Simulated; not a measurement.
Values are calculated unless marked as measured or tabulated.
All-electron atom: Rf3+ in [Rn] 5f14 7s1.

Level of theory: Dirac Kohn-Sham, PBE, spin-unpolarised, spherical densities, finite nucleus; Fermi nuclear charge, rms radius 5.95 fm (estimated from 0.836 A^(1/3) + 0.57 fm) (a radial shooting solver on a logarithmic mesh with Libxc functionals).

Energy parts (eV):
part                       energy
total                 -1053390.48
kinetic                1397393.08
electron-nucleus      -2816518.31
Hartree                 382194.81
exchange-correlation    -16460.06

Orbitals (lengths in bohr, moments of r in powers of bohr):
| orbital | occ. | eigenvalue (eV) | <r^2> | <1/r> | small-component weight |
|---|---|---|---|---|---|
| 1s1/2 | 2 | -157149.4 | 0.0001814 | 155.8 | 1.71e-01 |
| 2s1/2 | 2 | -30853.24 | 0.002613 | 40.68 | 4.13e-02 |
| 2p1/2 | 2 | -29943.91 | 0.001736 | 40.87 | 4.17e-02 |
| 2p3/2 | 4 | -22752.31 | 0.002888 | 26.31 | 3.32e-02 |
| 3s1/2 | 2 | -8102.252 | 0.01705 | 14.53 | 1.44e-02 |
| 3p1/2 | 2 | -7670.708 | 0.01506 | 14.48 | 1.44e-02 |
| 3p3/2 | 4 | -5961.661 | 0.02105 | 10.61 | 1.19e-02 |
| 3d3/2 | 4 | -5284.687 | 0.01555 | 10.51 | 1.18e-02 |
| 3d5/2 | 6 | -4967.207 | 0.01710 | 9.848 | 1.12e-02 |
| 4s1/2 | 2 | -2227.731 | 0.07726 | 6.222 | 5.48e-03 |
| 4p1/2 | 2 | -2022.893 | 0.07571 | 6.125 | 5.40e-03 |
| 4p3/2 | 4 | -1550.875 | 0.1007 | 4.803 | 4.42e-03 |
| 4d3/2 | 4 | -1229.308 | 0.09710 | 4.632 | 4.20e-03 |
| 4d5/2 | 6 | -1147.631 | 0.1045 | 4.396 | 3.98e-03 |
| 4f5/2 | 6 | -724.0193 | 0.09257 | 4.168 | 3.63e-03 |
| 4f7/2 | 8 | -700.8123 | 0.09593 | 4.080 | 3.54e-03 |
| 5s1/2 | 2 | -548.5910 | 0.3097 | 2.844 | 1.96e-03 |
| 5p1/2 | 2 | -461.5065 | 0.3268 | 2.735 | 1.86e-03 |
| 5p3/2 | 4 | -335.0905 | 0.4350 | 2.222 | 1.47e-03 |
| 5d3/2 | 4 | -207.9393 | 0.5147 | 2.006 | 1.24e-03 |
| 5d5/2 | 6 | -189.4814 | 0.5578 | 1.908 | 1.16e-03 |
| 6s1/2 | 2 | -104.9313 | 1.454 | 1.194 | 4.93e-04 |
| 6p1/2 | 2 | -77.6652 | 1.757 | 1.074 | 4.07e-04 |
| 6p3/2 | 4 | -56.7180 | 2.538 | 0.8588 | 2.79e-04 |
| 5f5/2 | 6 | -47.1525 | 1.017 | 1.432 | 6.95e-04 |
| 5f7/2 | 8 | -44.1492 | 1.082 | 1.390 | 6.61e-04 |
| 7s1/2 | 1 | -27.9326 | 8.165 | 0.4695 | 9.07e-05 |
| 6d3/2 | 0 | -27.6919 | 4.875 | 0.6115 | 1.40e-04 |
| 6d5/2 | 0 | -26.1887 | 5.379 | 0.5785 | 1.26e-04 |
| 7p1/2 | 0 | -21.7823 | 10.84 | 0.4053 | 6.94e-05 |
| 7p3/2 | 0 | -18.5729 | 14.32 | 0.3501 | 5.56e-05 |

The highest occupied level is 7s1/2 at -27.933 eV. For comparison, the ionisation energy in NIST's Atomic Spectra Database is 31.87 eV (theoretical). In exact Kohn-Sham theory the highest level is minus the ionisation energy, but local and semilocal functionals leave it too shallow, through self-interaction and a potential that decays too fast; potentials with the right tail come closer. The electron density at the nucleus is 1.719e+07 e/bohr^3.

Beside tabulated values, note that spin-unpolarised runs miss the spin-polarisation part of the exchange energy of open shells.

Time and hardware: the calculation behind this took 0.24 s of wall time on one thread of Arm Neoverse V1. The host was shared with other jobs, which can slow a run.
